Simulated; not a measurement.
A set of 12 reactions (ligand exchange), with CCSD(T)/CBS values in kJ/mol:

```
                                                                 reaction     ΔE
              `OB/C=[N]/[GeH3]` + `O[SiH3]` → `[SiH3][O][GeH3]` + `N=CBO`  -50.0
                                        `CCB(S)S` + H–F → `CCB(F)S` + H₂S  -56.0
                                    `CC[SiH2]F` + NH₃ → `CC[SiH2]N` + H–F   89.6
                                         `OB1CC1` + HBr → `BrB1CC1` + H₂O   38.4
`BN[SiH](C)Cl` + `Cl[SiH]1N[SiH2]1` → `BN1[SiH2][SiH]1Cl` + `C[SiH](N)Cl`   19.1
           `C=C[Si](O)(Cl)O[SiH3]` + HCl → `O[Si](Cl)(Cl)O[SiH3]` + `C=C`  -87.7
                      `O[SiH2][SiH](F)S` + H–F → `F[SiH2][SiH](F)S` + H₂O  -41.7
            `F[SiH2]C(F)[SiH3]` + `SC1CO1` → `[SiH3]SC1CO1` + `FC[SiH2]F`  -71.0
                                      `COB(O)Br` + H–F → `COB(F)Br` + H₂O   -9.3
                  `C[O][Ga]([OH])[OH]` + H₂S → `C[O][Ga]([OH])[SH]` + H₂O  -38.1
                `C[O][GeH]([OH])[O]C` + H₂S → `C[O][GeH]([SH])[O]C` + H₂O  -10.4
                              `OB([SiH3])CF` + `BN` → `BN[SiH3]` + `OBCF`  -57.0
```

Computed with an electronic-structure code on PBE0-D4/def2-TZVP structures; ΔE is electronic, products minus reactants. CCSD(T)/CBS is the MP2 limit (def2-TZVPP, def2-QZVPP) plus CCSD(T) − MP2 in def2-TZVPP, frozen cores. This one scheme is used for every species. DFT in def2-TZVPP. B3LYP here is the variant with VWN-RPA as its local correlation; programs differ in this. For Br, Ga, Ge outer-core shells are correlated without core-valence functions, which leaves a few kJ/mol of doubt a bond. Scalar relativity is left out up to krypton. Each species was taken in one conformer, which may not be the lowest.

(1) Give the mean, mean absolute and largest difference (level minus CCSD(T)/CBS, kJ/mol) for: PBE0-D4, B3LYP-D4, ωB97X-V, ωB97M-V, PBE, PBE0, B3LYP, HF/def2-TZVPP, SCS-MP2/def2-TZVPP, CCSD/def2-TZVPP, MP2/def2-QZVPP, SCS-MP2/def2-QZVPP, HF/CBS(def2), MP2/CBS(def2). (Best estimate.)

The largest T1 diagnostic in the set is 0.014, for `N=CBO` (customary mark 0.02).

CCSD(T)/CBS is a level of theory with its own doubt, and the functionals carry their triple-zeta basis error, so these figures describe this set and don't rank the functionals.

Answers

(1) The calculation gave: 
| level | mean | mean absolute | largest |
| --- | --- | --- | --- |
| PBE0-D4 | 0.5 | 3.4 | 13.3 |
| B3LYP-D4 | 0.5 | 3.6 | 11.2 |
| ωB97X-V | 0.9 | 4.3 | -12.3 |
| ωB97M-V | 0.4 | 3.4 | -11.9 |
| PBE | 1.8 | 4.2 | 20.0 |
| PBE0 | 0.4 | 3.3 | 12.3 |
| B3LYP | 0.2 | 7.1 | -23.3 |
| HF/def2-TZVPP | -3.5 | 13.6 | -37.3 |
| SCS-MP2/def2-TZVPP | 0.2 | 3.7 | 9.4 |
| CCSD/def2-TZVPP | 0.9 | 3.9 | -11.1 |
| MP2/def2-QZVPP | -0.8 | 3.2 | -8.0 |
| SCS-MP2/def2-QZVPP | -0.6 | 3.2 | -10.2 |
| HF/CBS(def2) | -3.7 | 14.6 | -38.2 |
| MP2/CBS(def2) | -1.4 | 4.2 | 10.6 |

Wall-clock times of runs on species here (2 to 14 atoms): PBE0-D4/def2-TZVPP single point (39 runs), 0.15 to 6 s each on 2 to 4 threads, plus one NVIDIA H100 GPU for 4 of the runs; wB97X-V/def2-TZVPP single point (39 runs), 0.4 to 12 s each on 2 to 4 threads, plus one NVIDIA H100 GPU for 4 of the runs; B97M-V/def2-TZVPP single point (27 runs), 0.45 to 12 s each on 2 to 4 threads; wB97M-V/def2-TZVPP single point (39 runs), 0.55 to 16 s each on 2 to 4 threads, plus one NVIDIA H100 GPU for 4 of the runs; PBE0-D4/def2-TZVP relaxation (39 runs), 0.6 s to 1.7 min each on 2 to 4 threads, plus one NVIDIA H100 GPU for 8 of the runs; PBE0-D4/def2-TZVP vibrational analysis (27 runs), 0.8 s to 3.5 min each on 2 to 4 threads, plus one NVIDIA H100 GPU for 2 of the runs. They ran on various AMD EPYC and Arm Neoverse processors (where recorded). Some hosts and some GPUs were shared, so the times are rough. The program was a development build.
